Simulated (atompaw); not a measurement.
## Pseudopotential generation for Mn (Z = 25): PAW (atompaw), LDA (PW92), scalar-relativistic.

The input file (atompaw 4.2.0.5):

```
Mn 25
LDA-PW scalarrelativistic loggrid 1500 logderivrange -8 5 326
4 4 3 0 0 0
4 0 1.75
4 1 0
3 2 5
0 0 0
c
c
v
v
c
v
v
v
2
1.40 1.35 1.00 0.85
n
n
y
0.95
n
custom rrkj vanderbiltortho sinc
bessel
1.15
1.40
1.40
1.40
1.40
1.40
PWSCFOUT
UPFDX 0.0125d0 UPFXMIN -7.d0 UPFZMESH 25.d0
END
```

Command:

```bash
atompaw < Mn.input > Mn.log
```

Resulting log (summary file):

```
Completed calculations for Mn (AE)

 Exchange-correlation type: LDA, Perdew-Wang correlation

 Radial integration grid is logarithmic
 r0 =   3.3078265E-04 h =   8.2695663E-03   n =      1500 rmax =   8.0000000E+01

 Scalar relativistic calculation

 AEatom converged in  31 iterations
   nz     =  25.00
   delta  =       5.439942656222E-17

 All Electron Orbital energies:
  n  l      occupancy      energy
  1  0      2.0000000E+00 -4.7160732E+02
  2  0      2.0000000E+00 -5.4690586E+01
  3  0      2.0000000E+00 -6.4192112E+00
  4  0      1.7500000E+00 -5.0812385E-01
  2  1      6.0000000E+00 -4.6426835E+01
  3  1      6.0000000E+00 -4.1469983E+00
  4  1      0.0000000E+00 -2.0849836E-01
  3  2      5.0000000E+00 -6.5585037E-01

 Total energy
   Total                    :    -2312.17136188802669

 ---
 Completed calculations for Mn (SC)

 Exchange-correlation type: LDA, Perdew-Wang correlation

 Radial integration grid is logarithmic
 r0 =   3.3078265E-04 h =   8.2695663E-03   n =      1500 rmax =   8.0000000E+01

 Scalar relativistic calculation

 SCatom converged in   2 iterations
   nz     =  25.00
   delta  =       5.678858479962E-18

 Valence Electron Orbital energies:
  n  l      occupancy      energy
   3  0      2.0000000E+00 -6.4192112E+00
   4  0      1.7500000E+00 -5.0812385E-01
   3  1      6.0000000E+00 -4.1469983E+00
   4  1      0.0000000E+00 -2.0849836E-01
   3  2      5.0000000E+00 -6.5585037E-01

 Total energy
   Total                    :    -2312.17136188589257
   Valence                  :     -281.34438058878891

 PAW parameters:
       lmax =            2
         rc =    1.4021082283324733
        irc =         1011
   rc_shape =    1.3564768432245748
    rc_vloc =    1.0071271113432880
    rc_core =   0.85355221159152761
   Vloc: truncated form - Vps(r)=A.sin(qr)/r for r<rc
   Projector type: RRKJ pseudization + Vanderbilt ortho.
   Sinc^2 compensation charge shape zeroed at   1.3565E+00

 Number of basis functions     6
 No.   n  nodes  l      Energy         Cp coeff         Occ
  1    3    2    0   -0.6419211E+01 -0.4566796E+01  0.2000000E+01
  2    4    3    0   -0.5081239E+00 -0.1525352E+02  0.1750000E+01
  3    3    1    1   -0.4146998E+01 -0.1054894E+01  0.6000000E+01
  4    4    2    1   -0.2084984E+00 -0.8786878E+01  0.0000000E+00
  5    3    0    2   -0.6558504E+00 -0.1995375E+02  0.5000000E+01
  6  999    1    2    0.9500000E+00 -0.1606538E+00  0.0000000E+00

 Eigenvalues of overlap operator (in the basis of projectors):
    1        5.98618363E-02
    2        1.71575553E-01
    3        6.44715618E-01
    4        2.57644344E+01
    5        7.51485691E+01
    6        2.04417401E+02

 Orbital leakage outside PAW augmentation regions
   orb  is_core?  %out_of_sphere
   1 0    T           0.00
   2 0    T           0.00
   3 0    F           6.07
   4 0    F          95.57
   2 1    T           0.00
   3 1    F           9.90
   4 1    F          97.94
   3 2    F          30.19

 Summary of PAW energies
   Total valence energy     :   -281.36294782031257
   Smooth energy            :     79.27328305575369
   One center               :   -360.63623087606629
   Smooth kinetic           :     67.51197731816184
   Vloc energy              :      1.01575322209504
   Smooth exch-corr         :    -18.90195079152948
   One-center xc            :    -80.45673190525173
```

The run took about 3.5 s on one core of a shared server CPU.
